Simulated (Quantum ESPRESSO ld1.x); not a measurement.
Values are calculated unless marked as measured or tabulated.
These are the eigenvalues of the occupied orbitals of an atom or ion with whole-number occupations (eV). Code: ld1.x of Quantum ESPRESSO 7.5. Model: scalar-relativistic Kohn-Sham, LDA (Slater exchange, Perdew-Zunger correlation), spin-polarised, spherical densities, point nucleus.

1s: -120138
2s: -25714.3
2p: -22045.5
3s: -9270.32
3p: -8238.20
3d: -7393.34

Which element is it, and in what charge state? The configuration may be excited. Open shells, if any, are filled with parallel spins first.

Answer. Z = 92, uranium, charge +64: U64+ in [Ar] 3d10. The list shows which subshells hold electrons but not how many an open one holds; the 1s level, -4415 hartree, gives Z - s = 94.0 by -(Z - s)^2/2, which with screening and relativity narrows Z to a few neighbours, and the depths of the outer levels then fix element, charge and occupations together.

Run time: the calculation behind this took 0.61 s (wall time) on one thread (processor not recorded).
